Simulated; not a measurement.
The numbers below are computed, except where a source is named.
Q: Bk III, configuration [Rn] 5f9. Code: a radial shooting solver on a logarithmic mesh with Libxc functionals. Model: Dirac Kohn-Sham, PBE, spin-unpolarised, spherical densities, finite nucleus; open shells fill j = l - 1/2 first; Fermi nuclear charge, rms radius 5.82 fm (estimated from 0.836 A^(1/3) + 0.57 fm).

Spin-orbit splittings of the eigenvalues, e(l+1/2) - e(l-1/2), with zeta = 2 splitting/(2l+1) and mean radii in bohr:

| shell | occ. | splitting (eV) | zeta (eV) | <r> j=l-1/2 | <r> j=l+1/2 |
|---|---|---|---|---|---|
| 2p | 6 | ? | ? | 0.04177 | 0.05270 |
| 3p | 6 | 1167 | 778.1 | 0.1271 | 0.1467 |
| 3d | 10 | 229.4 | 91.74 | 0.1260 | 0.1317 |
| 4p | 6 | 312.3 | 208.2 | 0.2909 | 0.3287 |
| 4d | 10 | 56.34 | 22.54 | 0.3234 | 0.3344 |
| 4f | 14 | 15.33 | 4.379 | 0.3190 | 0.3243 |
| 5p | 6 | 78.46 | 52.31 | 0.6221 | 0.7024 |
| 5d | 10 | 11.67 | 4.667 | 0.7747 | 0.8027 |
| 5f | 9 | 1.458 | 0.4166 | 1.210 | 1.255 |
| 6p | 6 | 12.14 | 8.092 | 1.489 | 1.750 |

Estimate the 2p splitting.

A: 4996 eV (zeta = 3331 eV).

Time and hardware: the calculation behind this took 0.26 s of wall time on one thread (processor not recorded).
